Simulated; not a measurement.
Reaction (formal exchange of groups at a C–Ge bond): `[BH2][GeH]([CH3])[CH3]` + `[F][GeH2][Br]` → `[CH3][GeH]([F])[Br]` + `[BH2][GeH2][CH3]`

Program: an electronic-structure code. Geometries: PBE0-D4/def2-TZVP. ΔE: electronic, gas phase. CBS: MP2 limit from def2 TZ/QZ plus the TZ coupled-cluster correction, frozen cores. DFT in def2-TZVPP. B3LYP here is the variant with VWN-RPA as its local correlation; programs differ in this. For Br, Ge outer-core shells are correlated without core-valence functions, which leaves a few kJ/mol of doubt a bond. Scalar relativity is left out up to krypton.

| level | ΔE (kJ/mol) | difference from CCSD(T)/CBS |
| --- | --- | --- |
| PBE0-D4 | -21.4 | 1.0 |
| B3LYP-D4 | -21.1 | 1.3 |
| ωB97X-V | -21.4 | 1.0 |
| PBE | -21.3 | 1.1 |
| r2SCAN | -22.7 | -0.3 |
| B3LYP | -21.5 | 0.9 |
| SCS-MP2/def2-TZVPP | -19.3 | 3.1 |
| CCSD/def2-TZVPP | -20.4 | 2.0 |
| MP2/def2-QZVPP | -21.2 | 1.2 |
| SCS-MP2/def2-QZVPP | -20.4 | 2.0 |
| CCSD(T)/CBS | -22.4 | 0 |

Largest T1 diagnostic among the species: 0.011.

CCSD(T)/CBS has its own doubt, a few kJ/mol and more with outer-core shells, so smaller differences from it don't rank the levels.

Wall times of runs on species here (5 to 13 atoms): PBE0-D4/def2-TZVPP single point (4 runs), 2.6 to 2.9 s each; PBE0-D4/def2-TZVP vibrational analysis (3 runs), 77 s to 1.8 min each. They ran on 2 to 4 threads of Arm Neoverse V2 or Intel Xeon 6975P-C (where recorded). Some hosts were shared, so the times are rough. The program was a development build.
